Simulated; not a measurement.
Problem. Name a neutral molecule of C, Ge and H with size of the dipole moment (B3LYP/def2-TZVPP) between 0.15 and 0.45 D and LUMO energy (ωB97M-V/def2-TZVPP) between 1.90 and 2.20 eV (PBE0-D4/def2-TZVP geometry).

Solution. `[CH]1=[CH][GeH2]1` (0.18 D, 2.07 eV); `C=C=[CH][GeH3]` (0.29 D, 2.07 eV); `C1[CH2][GeH2][CH2]1` (0.41 D, 2.19 eV); `C#CC[CH2][GeH3]` (0.19 D, 2.13 eV). Other molecules can fit too; these were computed, each in one conformer that needn't be the lowest.

B3LYP here is the variant with VWN-RPA as its local correlation; programs differ in this.

Wall-clock time of a run on species here: PBE0-D4/def2-TZVP vibrational analysis, 72 s. It ran on 2 threads of Intel Xeon 6975P-C. Shared host; development build.
